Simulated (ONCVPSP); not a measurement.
# C ONCV: all-electron and pseudo phase curves

ONCVPSP 4.0.1 input, shortened (lines: element, Z, core and valence counts, functional; n l f; lmax; l rc ep ncon nbas qcut; lloc lpopt rc5 dvloc0; l nproj debl; icmod fcfact rcfact), PBE, scalar-relativistic:

```
  C 6.00    1    2        4      upf
    1    0    2.00
    2    0    2.00
    2    1    2.00
    2
    0    1.15    0.00    4    8    6.80
    1    2.90    0.00    4    8    5.00
    2    3.10    0.20    3    6    3.50
    4    5    0.70    1.00
    0    2    0.80
    1    2    1.30
    2    2    2.10
    3    3.75    1.05
```

The phase is arctan(r·R′/R) of the radial function R(r), unwrapped; energies in Ha, scanned from -2 to 5 Ha. A pole is an energy at which the radial function vanishes at the test radius. The pseudo phase is shifted by a multiple of π to meet the all-electron one at the reference energy, and phase errors are pseudo minus all-electron; the curves can meet again beyond the range given. Levels narrower than the energy grid can be missing from the lists of poles.

For each channel, where are the poles, and over which energies does the pseudopotential scatter like the atom?

| channel | radius (bohr) | reference energy (Ha) | poles, all-electron | poles, pseudo | unbroken range about the reference energy with phases within 0.05 rad | phase error 1 Ha above the reference energy (rad) |
| --- | --- | --- | --- | --- | --- | --- |
| s | 1.16 | -0.51 | 3.79 | 3.76 | the whole range | +0.000 |
| p | 2.94 | -0.19 | -0.07, 1.70, 4.67 | -0.07, 1.67, 3.22 | below 2.0 | -0.004 |
| d | 3.14 | 0.20 | 1.06, 3.15 | 1.07, 3.24 | below 1.7 | +0.006 |

Phases in the s channel:

```json
{"E (Ha)": "-1.98", "all-electron": "0.367", "pseudo": "0.367"}
{"E (Ha)": "-1.62", "all-electron": "0.116", "pseudo": "0.116"}
{"E (Ha)": "-1.26", "all-electron": "-0.174", "pseudo": "-0.175"}
{"E (Ha)": "-0.90", "all-electron": "-0.464", "pseudo": "-0.464"}
{"E (Ha)": "-0.54", "all-electron": "-0.711", "pseudo": "-0.711"}
{"E (Ha)": "-0.18", "all-electron": "-0.904", "pseudo": "-0.904"}
{"E (Ha)": "0.18", "all-electron": "-1.050", "pseudo": "-1.050"}
{"E (Ha)": "0.54", "all-electron": "-1.160", "pseudo": "-1.160"}
{"E (Ha)": "0.90", "all-electron": "-1.245", "pseudo": "-1.245"}
{"E (Ha)": "1.26", "all-electron": "-1.312", "pseudo": "-1.312"}
{"E (Ha)": "1.62", "all-electron": "-1.367", "pseudo": "-1.367"}
{"E (Ha)": "1.98", "all-electron": "-1.413", "pseudo": "-1.413"}
{"E (Ha)": "2.34", "all-electron": "-1.452", "pseudo": "-1.452"}
{"E (Ha)": "2.70", "all-electron": "-1.486", "pseudo": "-1.486"}
{"E (Ha)": "3.06", "all-electron": "-1.516", "pseudo": "-1.517"}
{"E (Ha)": "3.42", "all-electron": "-1.544", "pseudo": "-1.545"}
{"E (Ha)": "3.78", "all-electron": "-1.570", "pseudo": "-1.572"}
{"E (Ha)": "4.14", "all-electron": "-1.595", "pseudo": "-1.598"}
{"E (Ha)": "4.50", "all-electron": "-1.619", "pseudo": "-1.623"}
{"E (Ha)": "4.86", "all-electron": "-1.643", "pseudo": "-1.649"}
```

Time and hardware: the ONCVPSP run behind this needed 4 s of wall time on one thread (processor not recorded).
